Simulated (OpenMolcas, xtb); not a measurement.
C3H7B (SMILES C=CBC): methods side by side

C3H7B has 11 atoms, charge 0, and is taken as a singlet. As SMILES, `C=CBC`. The shape is that of a PBE0-D4/def2-TZVP optimisation. This is one conformer, not always the lowest.

Each level gives the vertical ionisation energy (to the doublet cation) (eV). The values are calculated.

```tsv
level	kind	program	value (eV)	less CCSD(T)/6-31G*
GFN1-xTB	semi-empirical	xtb	15.24	+5.00
HF/6-31G* (spherical functions)	Hartree–Fock	OpenMolcas	8.89	-1.35
SVWN5/6-31G* (spherical functions)	LDA	OpenMolcas	10.25	+0.01
revPBE/6-31G* (spherical functions)	GGA	OpenMolcas	10.09	-0.15
r2SCAN/6-31G* (spherical functions)	meta-GGA	OpenMolcas	10.24	0.00
M06-2X/6-31G* (spherical functions)	hybrid meta-GGA	OpenMolcas	10.35	+0.11
PBE0/6-31G* (spherical functions)	global hybrid	OpenMolcas	10.33	+0.09
CCSD(T)/6-31G* (spherical functions), open shells restricted	coupled cluster or CI	OpenMolcas	10.24	0.00
```

CCSD(T)/6-31G* (spherical functions), open shells restricted is the highest level here, not the true value. The values span 8.89 to 15.24 eV. The xTB values lack the empirical shift that such differences need.

Wall time of the runs with 11 atoms in the input: OpenMolcas (14 runs), 3.6 s to 3.2 min each. They ran on one thread of various AMD EPYC and Intel Xeon processors. Each time covers all that its run computed. The hosts were shared with other jobs, which can slow a run.
